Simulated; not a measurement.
Input (CCSD(T)/cc-pwCVTZ):
A basis named .json is the Basis Set Exchange file of that set.

Input:
```yaml
crystal:
  periodic: [false, false, false]
  atoms:
    - {symbol: Si, position_ang: [-1.13071627, -0.21437975, -0.19786288]}
    - {symbol: Cl, position_ang: [1.10415170, 0.11806772, 0.10161408]}
    - {symbol: H, position_ang: [-1.48225327, 1.28364396, -0.26245164]}
    - {symbol: H, position_ang: [-1.45829783, -0.28947871, 1.30509270]}
basis:
  gaussian:
    orbitals: cc-pwCVTZ.json
total_charge: -1
magnetization: {spin_polarized: false}
correlation: {method: ccsd_t, electrons: outside_noble_gas}
```

Output:

```
Functional definition: HF
integrals: 0.32 GiB planned
843 factors; integrals over basis functions are off by at most 8.4e-4 eV
mean field: 0.41 GiB planned
mean field evaluation 1: about -20398.3610 eV, gradient 1.6e1 eV
mean field evaluation 2: about -20398.4976 eV, gradient 1.6e1 eV
mean field evaluation 4: about -20399.3534 eV, gradient 1.6e0 eV
mean field evaluation 8: about -20399.3782 eV, gradient 1.1e-1 eV
mean field evaluation 16: about -20399.0939 eV, gradient 7.1e0 eV
mean field -20399.37833278 eV, -749.6633265344 hartree, gradient 9.2e-6 eV, S^2 0.000000; 0 other end points of the search recorded, 0 dependent functions left out
10 core orbitals not correlated
reference -20399.37833278 eV, -749.6633265344 hartree; 7, 7 occupied and 129, 129 virtual orbitals, 843 factors
second order -8.96867736 eV of doubles, -0.00000000 eV of singles
coupled cluster: 0.58 GiB planned
cycle   1  -9.66679516 eV  change   -7.0e-1 eV  update   7.0e-2
cycle   2  -9.95777173 eV  change   -2.9e-1 eV  update   2.3e-2
cycle   3  -9.98285793 eV  change   -2.5e-2 eV  update   8.2e-3
cycle   4  -9.97836032 eV  change    4.5e-3 eV  update   2.7e-3
cycle   5  -9.97792481 eV  change    4.4e-4 eV  update   8.7e-4
cycle   6  -9.97791499 eV  change    9.8e-6 eV  update   3.1e-4
cycle   7  -9.97791600 eV  change   -1.0e-6 eV  update   1.0e-4
cycle   8  -9.97795230 eV  change   -3.6e-5 eV  update   4.0e-5
cycle   9  -9.97794873 eV  change    3.6e-6 eV  update   1.5e-5
perturbative correction -0.40164956 eV, -0.0147603491 hartree
Total energy: -20409.75793107 eV, -750.0447697360 hartree
```
